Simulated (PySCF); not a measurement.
Job file and geometry (Å, from GFN2-xTB) of an NMR shielding run on SMILES C(C(=O)O)O[SiH2]S[SiH3], C2H8O3SSi2, GIAO PBE0/pcSseg-1 NMR shielding, non-relativistic, gas phase in PySCF; density fitting, a coarse starting grid and PySCF grid level 2 are the driver's defaults:

```
$ OMP_NUM_THREADS=1 python probes_run.py task.json out

{"job": {"kind": "nmr", "xc": "PBE0", "basis": "pcSseg-1"}, "charge": 0, "multiplicity": 1}
O     -1.492957     0.819260     0.915237
C     -2.136010     0.286353     0.053483
O     -3.210767     0.830163    -0.509196
C     -1.810723    -1.074110    -0.516518
O     -0.780556    -1.693245     0.162241
Si     0.551744    -1.023444     0.802899
S      1.371968     0.359214    -0.625300
Si     3.071267     1.138924     0.412281
H     -3.378228     1.714988    -0.143400
H     -2.701894    -1.709174    -0.469295
H     -1.540438    -0.929131    -1.571759
H      0.426945    -0.392361     2.103533
H      1.384142    -2.215555     0.825900
H      3.915281     0.022504     0.822289
H      2.619156     1.887442     1.578128
H      3.703470     1.987115    -0.584452
```

Question: What does the program print?

Answer: 
```
coarse grid: 15264 points
cycle   1  E = -1282.8876578999  dE =  1.218e+00  |g| = 1.077e+00  |ddm| = 3.668e+00
cycle   2  E = -1282.4806383124  dE =  4.070e-01  |g| = 1.846e+00  |ddm| = 2.011e+00
cycle   3  E = -1283.0838304238  dE = -6.032e-01  |g| = 2.919e-01  |ddm| = 1.399e+00
cycle   4  E = -1283.0982397503  dE = -1.441e-02  |g| = 9.700e-02  |ddm| = 2.458e-01
cycle   5  E = -1283.0997755660  dE = -1.536e-03  |g| = 2.180e-02  |ddm| = 6.451e-02
cycle   6  E = -1283.0998688075  dE = -9.324e-05  |g| = 6.498e-03  |ddm| = 2.585e-02
cycle   7  E = -1283.0998766577  dE = -7.850e-06  |g| = 1.729e-03  |ddm| = 6.750e-03
final grid: 134616 points
cycle   8  E = -1283.1777872480  dE = -1.631e-05  |g| = 1.318e-02  |ddm| = 2.277e-02
cycle   9  E = -1283.1777416388  dE =  4.561e-05  |g| = 2.084e-02  |ddm| = 2.107e-02
cycle  10  E = -1283.1778154027  dE = -7.376e-05  |g| = 2.615e-03  |ddm| = 1.337e-02
cycle  11  E = -1283.1778166626  dE = -1.260e-06  |g| = 4.123e-04  |ddm| = 1.940e-03
cycle  12  E = -1283.1778166892  dE = -2.660e-08  |g| = 1.273e-04  |ddm| = 3.708e-04
cycle  13  E = -1283.1778166928  dE = -3.600e-09  |g| = 2.804e-05  |ddm| = 1.655e-04
cycle  14  E = -1283.1778166929  dE = -1.630e-10  |g| = 1.055e-05  |ddm| = 3.360e-05
converged SCF energy = -1283.1778166929

GIAO shielding tensors (ppm)
atom      isotropic    diamagn.    paramagn.     s11        s22        s33       span
  0 O      -97.536     407.379    -504.915   -353.327   -222.203    282.922    636.249
  1 C        6.049     255.554    -249.505    -97.124     41.697     73.574    170.698
  2 O      139.511     389.409    -249.898    -10.528    175.458    253.603    264.131
  3 C      124.333     246.449    -122.116    103.828    105.660    163.511     59.683
  4 O      314.389     396.501     -82.113    264.444    326.571    352.151     87.707
  5 Si     365.257     880.513    -515.255    335.824    343.681    416.268     80.444
  6 S      814.250    1063.653    -249.402    748.013    798.704    896.034    148.020
  7 Si     414.992     880.121    -465.129    375.678    411.485    457.812     82.134
  8 H       25.250      30.360      -5.110     19.793     21.887     34.071     14.279
  9 H       27.083      26.718       0.365     21.891     26.570     32.788     10.897
 10 H       27.038      30.087      -3.049     23.094     25.895     32.125      9.030
 11 H       25.711      31.036      -5.325     22.503     24.251     30.380      7.878
 12 H       26.370      30.185      -3.815     21.967     25.138     32.005     10.037
 13 H       27.231      28.614      -1.383     23.070     25.257     33.366     10.296
 14 H       27.132      29.441      -2.309     22.759     25.612     33.026     10.267
 15 H       27.152      28.984      -1.833     23.235     24.824     33.396     10.161
```

Question: Turn these shieldings into chemical shifts. Scale: ¹⁷O (σ = 336.08 ppm) against H2O; ¹³C (σ = 186.93 ppm) and ²⁹Si (σ = 349.16 ppm) and ¹H (σ = 31.72 ppm) against TMS; CS2 for ³³S (σ = 503.73 ppm) (reference shieldings calculated alike).

Answer: Averaging equivalent atoms: O 0: 433.6; O 2: 196.6; O 4: 21.7; C 1: 180.9; C 3: 62.6; Si 5: -16.1; Si 7: -65.8; S 6: -311; H 8: 6.47; H 11/12: 5.68; H 9/10: 4.66; H 13/14/15: 4.55 ppm. Unscaled 17O shifts of doubly bonded oxygen tend to come out too high, by tens of ppm or more. Experimental scales use liquid or dissolved standards, which lie at an offset from isolated H2O (liquid H2O: subtract about 36 ppm).

Size and cost of the density-fitted run: 197 basis functions, 42 s wall time on 1 thread of an Arm Neoverse V1, shared host; peak memory 0.88 GiB.
